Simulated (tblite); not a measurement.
Level: GFN2-xTB in tblite, geometry and Hessian alike; calculated harmonic values, unscaled, isolated species. Against measured fundamentals such values can be off by several per cent, at times by over 20. Modes of hydrogen on boron and silicon can be 10 to 20 % off. One conformer each. Open shells enter through the occupations alone, without spin polarisation, and single modes of such species can be off by tens of per cent. Thermal functions are those of the rigid rotor and harmonic oscillator, without mixing of conformers.

Problem. Order these by their ideal-gas entropy at 298.15 K and 1 bar, highest first (cal/(mol K)).
A. `F/[C]=C\[C@H]1C=N1` [radical]
B. `[CH2]CNC` [radical]
C. `[SiH](CCl)[C@@H]1C=C1F` [radical]
D. `C#C[C@@H]([C]=[CH+])C=C` [radical]
E. `ClB(BNB)Cl`

Solution. C (98.8), E (90.1), D (88.1), A (79.2), B (76.5).

| SMILES | atoms | mass (u) | symmetry number | modes under 300 cm⁻¹ | ZPE (kcal/mol) | S translation (cal/(mol K)) | S rotation | S vibration | S spin | S | Cp |
| --- | --- | --- | --- | --- | --- | --- | --- | --- | --- | --- | --- |
| FC1=C[C@H]1[SiH]CCl | 12 | 134.98 | 1 | 6 | 46.1 | 40.6 | 29.5 | 27.3 | 1.4 | 98.8 | 31.9 |
| BNBB(Cl)Cl | 10 | 121.00 | 1 | 6 | 35.1 | 40.3 | 28.6 | 21.1 | 0.0 | 90.1 | 28.1 |
| C#C[C@@H]([C]=[CH+])C=C | 13 | 90.05 | 1 | 5 | 58.4 | 39.4 | 27.6 | 19.7 | 1.4 | 88.1 | 31.4 |
| F/[C]=C\[C@H]1C=N1 | 9 | 84.02 | 1 | 3 | 35.5 | 39.2 | 26.3 | 12.3 | 1.4 | 79.2 | 21.7 |
| [CH2]CNC | 12 | 58.07 | 1 | 3 | 64.5 | 38.1 | 24.2 | 12.8 | 1.4 | 76.5 | 22.0 |

Entropies and Cp are for 298.15 K and 1 bar.

Run times: 5 timed runs behind this (GFN2-xTB harmonic vibrations; inputs of 9 to 13 atoms) needed 0.13 to 0.53 s of wall time each (median 0.24 s), on one thread of various AMD EPYC, Arm Neoverse and Intel Xeon processors. The hosts were shared, so the times are rough.
